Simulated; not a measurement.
Results of a calculation; reference values are marked as such.
All-electron atom: Lr2+ in [Rn] 5f14 7s1.

Code: a radial shooting solver on a logarithmic mesh with Libxc functionals. Model: scalar-relativistic Kohn-Sham, r2SCAN, spin-polarised, spherical densities, finite nucleus; open shells are filled with parallel spins first (spin-orbit coupling, left out, can overturn this in heavy ions); meta-GGA in the generalised Kohn-Sham scheme; Fermi nuclear charge, rms radius 5.95 fm (estimated from 0.836 A^(1/3) + 0.57 fm); hard spherical wall at 15 bohr.

Energy parts (Ry):
total: -74991.8073
kinetic: 93228.8162
electron-nucleus: -194374.4137
Hartree: 27317.0505
exchange-correlation: -1163.2602

Orbitals (lengths in bohr, moments of r in powers of bohr):
[
 {"orbital": "1s up", "occ.": "1", "eigenvalue (Ry)": "-11313.25", "<r^4>": "1.045e-07"},
 {"orbital": "1s down", "occ.": "1", "eigenvalue (Ry)": "-11313.25", "<r^4>": "1.045e-07"},
 {"orbital": "2s up", "occ.": "1", "eigenvalue (Ry)": "-2217.594", "<r^4>": "0.00001344"},
 {"orbital": "2s down", "occ.": "1", "eigenvalue (Ry)": "-2217.593", "<r^4>": "0.00001344"},
 {"orbital": "2p up", "occ.": "3", "eigenvalue (Ry)": "-1756.462", "<r^4>": "0.00001405"},
 {"orbital": "2p down", "occ.": "3", "eigenvalue (Ry)": "-1756.461", "<r^4>": "0.00001405"},
 {"orbital": "3s up", "occ.": "1", "eigenvalue (Ry)": "-581.5062", "<r^4>": "0.0004727"},
 {"orbital": "3s down", "occ.": "1", "eigenvalue (Ry)": "-581.5060", "<r^4>": "0.0004727"},
 {"orbital": "3p up", "occ.": "3", "eigenvalue (Ry)": "-456.3357", "<r^4>": "0.0006260"},
 {"orbital": "3p down", "occ.": "3", "eigenvalue (Ry)": "-456.3356", "<r^4>": "0.0006260"},
 {"orbital": "3d up", "occ.": "5", "eigenvalue (Ry)": "-366.1075", "<r^4>": "0.0004942"},
 {"orbital": "3d down", "occ.": "5", "eigenvalue (Ry)": "-366.1072", "<r^4>": "0.0004942"},
 {"orbital": "4s up", "occ.": "1", "eigenvalue (Ry)": "-159.0260", "<r^4>": "0.009037"},
 {"orbital": "4s down", "occ.": "1", "eigenvalue (Ry)": "-159.0249", "<r^4>": "0.009037"},
 {"orbital": "4p up", "occ.": "3", "eigenvalue (Ry)": "-118.2528", "<r^4>": "0.01344"},
 {"orbital": "4p down", "occ.": "3", "eigenvalue (Ry)": "-118.2516", "<r^4>": "0.01344"},
 {"orbital": "4d up", "occ.": "5", "eigenvalue (Ry)": "-83.68980", "<r^4>": "0.01648"},
 {"orbital": "4d down", "occ.": "5", "eigenvalue (Ry)": "-83.68847", "<r^4>": "0.01648"},
 {"orbital": "4f up", "occ.": "7", "eigenvalue (Ry)": "-49.47424", "<r^4>": "0.01624"},
 {"orbital": "4f down", "occ.": "7", "eigenvalue (Ry)": "-49.47321", "<r^4>": "0.01624"},
 {"orbital": "5s up", "occ.": "1", "eigenvalue (Ry)": "-38.19022", "<r^4>": "0.1449"},
 {"orbital": "5s down", "occ.": "1", "eigenvalue (Ry)": "-38.18939", "<r^4>": "0.1449"},
 {"orbital": "5p up", "occ.": "3", "eigenvalue (Ry)": "-25.09068", "<r^4>": "0.2497"},
 {"orbital": "5p down", "occ.": "3", "eigenvalue (Ry)": "-25.09001", "<r^4>": "0.2497"},
 {"orbital": "5d up", "occ.": "5", "eigenvalue (Ry)": "-13.06331", "<r^4>": "0.4714"},
 {"orbital": "5d down", "occ.": "5", "eigenvalue (Ry)": "-13.06162", "<r^4>": "0.4714"},
 {"orbital": "6s up", "occ.": "1", "eigenvalue (Ry)": "-6.51847", "<r^4>": "3.451"},
 {"orbital": "6s down", "occ.": "1", "eigenvalue (Ry)": "-6.51834", "<r^4>": "3.439"},
 {"orbital": "6p up", "occ.": "3", "eigenvalue (Ry)": "-3.46505", "<r^4>": "9.691"},
 {"orbital": "6p down", "occ.": "3", "eigenvalue (Ry)": "-3.45833", "<r^4>": "9.194"},
 {"orbital": "5f up", "occ.": "7", "eigenvalue (Ry)": "-2.09933", "<r^4>": "2.907"},
 {"orbital": "5f down", "occ.": "7", "eigenvalue (Ry)": "-2.09408", "<r^4>": "2.798"},
 {"orbital": "7s up", "occ.": "1", "eigenvalue (Ry)": "-1.37599", "<r^4>": "144.0"},
 {"orbital": "7s down", "occ.": "0", "eigenvalue (Ry)": "-1.23035", "<r^4>": "159.8"},
 {"orbital": "6d up", "occ.": "0", "eigenvalue (Ry)": "-1.14586", "<r^4>": "78.27"},
 {"orbital": "6d down", "occ.": "0", "eigenvalue (Ry)": "-1.07718", "<r^4>": "86.25"},
 {"orbital": "7p up", "occ.": "0", "eigenvalue (Ry)": "-0.84801", "<r^4>": "381.8"}
]

The highest occupied level is 7s up at -18.721 eV. The spin density at the nucleus is 596.6 e/bohr^3 (1s 2.6, 2s 0.8, 3s 0.7, 4s -0.1, 5s 1.9, 6s 6.8, 7s 583.9).

Timing: the calculation behind this took 0.25 s on one thread (processor not recorded).
